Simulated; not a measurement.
Someone proposes this structure and relaxes it. Cl2H4O2Si2 (intended: SMILES O[Si@H](Cl)[Si@H](O)Cl), positions of O1 and Cl6 exchanged.

```xyz
10

O      1.4190     1.1429    -1.7365
Si    -1.0425    -0.0950     0.4739
Cl    -1.0202     1.7024     1.5480
Si     0.9679    -0.4372    -0.4386
O      2.1545    -0.5238     0.7986
Cl    -2.2297    -0.0127    -0.7631
H     -1.9652     0.7665    -1.3141
H     -1.3592    -1.2055     1.3838
H      0.9519    -1.7001    -1.1913
H      2.1234     0.3625     1.2393
```
Charge 0, spin multiplicity 1.

The numbers are results of PBE0/def2-TZVP, restricted, not measurements.

After 22 energy evaluations the energy has fallen by 312.5 kcal/mol and it rearranges, SMILES O[SiH](O)[SiH](Cl)Cl. Against the start: No longer counted as bonds: Cl6–H7 (0.99 → 2.92 Å). Newly counted as bonds: O1–H7 (3.43 → 0.96 Å). The end point (C1): minimum.

Final geometry:
```xyz
10

O      0.7036     0.5631    -1.7548
Si    -1.2062    -0.1808     0.7468
Cl    -0.9064     1.3218     2.1269
Si     0.7954    -0.4591    -0.4755
O      2.0872    -0.1171     0.4649
Cl    -2.6664     0.4319    -0.5832
H     -0.1616     0.8969    -2.0015
H     -1.7652    -1.3365     1.4850
H      1.0083    -1.8577    -0.9091
H      2.1113     0.7375     0.9005
```

Another start of this set ends 32.4 kcal/mol lower at this level (O[Si@H](Cl)O[SiH2]Cl; C1). Bonds are judged by distance (1.2 times the sum of covalent radii, 1.32 for bridging hydrogen, 1.5 where pieces are held stiffly; atoms across a flat four-ring of two O, N, S or halogen bridges, and doubly bridged s-block atoms, are not joined).
